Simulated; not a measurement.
```yaml
crystal:
  periodic: [false, false, false]
  atoms:
    - {symbol: Ga, position_ang: [0.184314, -0.322580, -1.803679]}
    - {symbol: O, position_ang: [0.141478, -0.240529, 0.230840]}
    - {symbol: C, position_ang: [-1.125091, -0.489084, 0.864631]}
    - {symbol: C, position_ang: [0.980210, 0.743981, 0.859294]}
    - {symbol: H, position_ang: [-1.615696, -1.272481, 0.258323]}
    - {symbol: H, position_ang: [-1.743294, 0.433976, 0.878586]}
    - {symbol: H, position_ang: [-0.952884, -0.852929, 1.898578]}
    - {symbol: H, position_ang: [0.477518, 1.734685, 0.873078]}
    - {symbol: H, position_ang: [1.217344, 0.418020, 1.893019]}
    - {symbol: H, position_ang: [1.901121, 0.787436, 0.249341]}
    - {symbol: F, position_ang: [1.942167, -0.272787, -2.001944]}
    - {symbol: F, position_ang: [-0.687270, 1.164030, -2.204879]}
    - {symbol: F, position_ang: [-0.719928, -1.831728, -1.995179]}
basis:
  gaussian: {orbitals: ANO-RCC-VTZP}
hamiltonian: {xc: {name: CAM-B3LYP}}
output: {forces: true}
```

```sh
$ dft run in.yaml --threads 4 --pin off --events-out ev --progress --plain --max-ram 4787MiB
```

Shortened log:

```
Functional definition: CAM-B3LYP
2144 factors; their error is unknown
565 factors; integrals over basis functions are off by at most 8.9e-6 eV
mean field evaluation 1: about -65275.9698 eV, gradient 7.4e1 eV
mean field evaluation 2: about -65270.1078 eV, gradient 1.1e2 eV
mean field evaluation 4: about -65284.3022 eV, gradient 2.8e0 eV
mean field evaluation 8: about -65284.3068 eV, gradient 4.8e-2 eV
mean field evaluation 16: about -65284.5234 eV, gradient 3.6e-4 eV
mean field -65284.52341235 eV, -2399.1619839645 hartree, gradient 2.0e-5 eV, S^2 0.000000; 0 other end points of the search recorded, 0 dependent functions left out
reference -65284.52360246 eV, -2399.1619909509 hartree; 42, 42 occupied and 265, 265 virtual orbitals, 2144 factors
Total energy: -65284.52360246 eV, -2399.1619909509 hartree
Relativity: scalar
Atom 0 at     0.184314    -0.322580    -1.803679 Å, force     0.015758    -0.026020     0.191713 eV/Å
Atom 1 at     0.141478    -0.240529     0.230840 Å, force    -0.079770     0.135388    -0.225924 eV/Å
Atom 2 at    -1.125091    -0.489084     0.864631 Å, force    -0.407651    -0.114345     0.183346 eV/Å
Atom 3 at     0.980210     0.743981     0.859294 Å, force     0.299827     0.299712     0.181293 eV/Å
Atom 4 at    -1.615696    -1.272481     0.258323 Å, force     0.250098     0.473407     0.430586 eV/Å
Atom 5 at    -1.743294     0.433976     0.878586 Å, force     0.436598    -0.549898    -0.034063 eV/Å
Atom 6 at    -0.952884    -0.852929     1.898578 Å, force    -0.058943     0.232376    -0.658817 eV/Å
Atom 7 at     0.477518     1.734685     0.873078 Å, force     0.265850    -0.649550    -0.033705 eV/Å
Atom 8 at     1.217344     0.418020     1.893019 Å, force    -0.176468     0.163611    -0.658281 eV/Å
Atom 9 at     1.901121     0.787436     0.249341 Å, force    -0.533573     0.014288     0.432471 eV/Å
Atom 10 at     1.942167    -0.272787    -2.001944 Å, force    -0.732570    -0.037573     0.030555 eV/Å
Atom 11 at    -0.687270     1.164030    -2.204879 Å, force     0.329471    -0.562067     0.133063 eV/Å
Atom 12 at    -0.719928    -1.831728    -1.995179 Å, force     0.391372     0.620672     0.027764 eV/Å
Dipole moment:    -0.112541     0.197469     1.219174 e Å
```

Hardware: 4 threads of Arm Neoverse V2 on a shared host. Wall time 27 s, peak host memory 1.5 GiB.

DK, ANO-RCC and x2c sets are all-electron and run with scalar relativity unless a key says otherwise.
